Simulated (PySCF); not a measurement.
An unknown is described by computed data only.

Formula: C4H11Cl3InN.

- Triplet: lowest triplet excitation (Tamm–Dancoff): 5.51 eV [TDA wB97X-D/def2-SVPD]
- 13C NMR: chemical shifts (computed TMS as zero) by class: 52.6 (1 C), 32.6 (3 C) ppm [GIAO PBE0/pcSseg-1 (def2-TZVP on In)]
- UV, strongest line: among the 10 lowest singlet transitions: S8 at 7.60 eV (163 nm, f = 0.208) [TDDFT wB97X-D/def2-SVPD]
- NMR, other nuclei: isotropic shieldings of nuclei other than C and H, by class: 169 (1 N), 948 (3 Cl) ppm [GIAO PBE0/pcSseg-1 (def2-TZVP on In)]
- Polarisability: 133.0 au [wB97X-D/def2-SVPD]
- Dipole: 7.13 D [wB97X-D/def2-SVPD]
- 1H NMR: chemical shifts (computed TMS as zero) by class: 1.88 (2 H), 1.43 (9 H) ppm [GIAO PBE0/pcSseg-1 (def2-TZVP on In)]
- UV, first state: lowest singlet excitation: 5.83 eV (213 nm, f = 0.000) [TDDFT wB97X-D/def2-SVPD]
- Rotational structure: rotational constants A, B, C: 0.763, 0.464, 0.455 GHz [PBE0-D3(BJ)/def2-SVP]

Electronic properties: PySCF, gas phase, density fitting. Levels stand in brackets. Geometry: PBE0-D3(BJ)/def2-SVP; no solvent, vibrations or thermal averaging. Atoms past krypton carry effective core potentials; spin–orbit coupling is left out. Each NMR value is the plain mean over a class of atoms that symmetry, rotation or inversion makes alike.

Problem. Propose a structure and show how it fits.

Solution. 4 carbons fall into 2 classes; from least to most shielded: carbon bonded to 3 C and N (52.6 ppm), carbon bonded to C and 3 H (32.6 ppm, 3 C, up to 4.5 ppm apart in this geometry). Hydrogen classes from least to most shielded: 2 H on a nitrogen bonded to C, In and 2 H (1.88 ppm), 9 H on 3 like atoms (carbon bonded to C and 3 H) (1.43 ppm, a mean of values up to 1.4 ppm apart in this geometry). The other shieldings belong to: 169 ppm, nitrogen bonded to C, In and 2 H; 948 ppm, chlorine bonded to In. By its constants the optimised geometry is a nearly prolate symmetric top. Structure: `CC(C)(C)[NH2]->[In]([Cl])([Cl])[Cl]` (In(NH2tBu)Cl3). Computed isomers that give other values at the same levels: `CC[N](C)(C)->[In]([Cl])([Cl])[Cl]` (13C chemical shifts (computed TMS as zero) by class: 55.7 (1 C), 44.6 (2 C), 13.9 (1 C) ppm). The assignments are read from this structure; whether some other isomer fits the data as well wasn't checked.

Wall times with 20 atoms in the input: PBE0/pcSseg-1 In:def2-TZVP NMR shielding (2 runs), 3.5 to 3.9 min each; TDDFT wB97X-D/def2-SVPD, 6.2 min; PBE0-D3(BJ)/def2-SVP geometry optimisation, 25 min. They ran on one thread of Intel Xeon at 2.5 GHz. Each time covers all that its run computed. The hosts were shared with other jobs.
